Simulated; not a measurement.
Gas-phase electronic energies from the program, PBE0-D4/def2-TZVP geometries. CCSD(T)/CBS is the MP2 limit (def2-TZVPP, def2-QZVPP) plus CCSD(T) − MP2 in def2-TZVPP, frozen cores. Functionals use def2-TZVPP. B3LYP here is the variant with VWN-RPA as its local correlation; programs differ in this. Elements past krypton have def2 core potentials. For Sn outer-core shells are correlated without core-valence functions, which leaves a few kJ/mol of doubt a bond. One conformer a species, not always the lowest.

`C=[C](N)[SnH2][F]` + `C=COC(C)C` → `CC(C)[O][SnH2][F]` + `C=CC(=C)N`  (formal exchange of groups at the Sn–C bond)

```
             level  ΔE (kJ/mol)  difference from CCSD(T)/CBS
            PBE-D4        -72.2                         14.7
         r2SCAN-D4        -79.1                          7.8
           PBE0-D4        -73.4                         13.5
          B3LYP-D4        -78.9                          8.0
           ωB97X-V        -75.5                         11.4
           ωB97M-V        -74.6                         12.3
            B2PLYP        -82.2                          4.7
               PBE        -72.3                         14.6
            r2SCAN        -79.2                          7.7
              PBE0        -73.5                         13.4
             B3LYP        -79.1                          7.8
     HF/def2-TZVPP        -87.9                         -1.0
    MP2/def2-TZVPP        -83.2                          3.7
SCS-MP2/def2-TZVPP        -84.8                          2.1
   CCSD/def2-TZVPP        -81.2                          5.7
CCSD(T)/def2-TZVPP        -80.9                          6.0
     HF/def2-QZVPP        -89.8                         -2.9
    MP2/def2-QZVPP        -87.3                         -0.4
SCS-MP2/def2-QZVPP        -88.7                         -1.8
      HF/CBS(def2)        -90.1                         -3.2
     MP2/CBS(def2)        -89.2                         -2.3
    CCSD/CBS(def2)        -87.2                         -0.3
       CCSD(T)/CBS        -86.9                            0
```

Largest T1 diagnostic among the species: 0.014.

In def2-TZVPP, CCSD(T) changes the Hartree–Fock value by +7.0 kJ/mol (the triples alone add +0.3 kJ/mol) and MP2 changes it by +4.7 kJ/mol.

CCSD(T)/CBS has its own doubt, a few kJ/mol and more with outer-core shells, so smaller differences from it don't rank the levels.

Wall-clock times of runs on species here (11 to 16 atoms): PBE0-D4/def2-TZVPP single point (4 runs), 1.7 to 9.5 s each on 2 to 4 threads, plus one NVIDIA H100 GPU for 2 of the runs; B3LYP-D4/def2-TZVPP single point (4 runs), 2.7 to 15 s each on 2 to 4 threads, plus one NVIDIA H100 GPU for 2 of the runs; MP2/def2-QZVPP single point (4 runs), 5 to 18 s each on 2 to 4 threads, plus one NVIDIA H100 GPU for 2 of the runs; PBE0-D4/def2-TZVP vibrational analysis (2 runs), 99 s to 2.5 min each on 2 to 4 threads, plus one NVIDIA H100 GPU for one of the runs. They ran on AMD EPYC 7R13 or Intel Xeon Platinum 8488C (where recorded). Some hosts and some GPUs were shared with other jobs. The program was a development build.
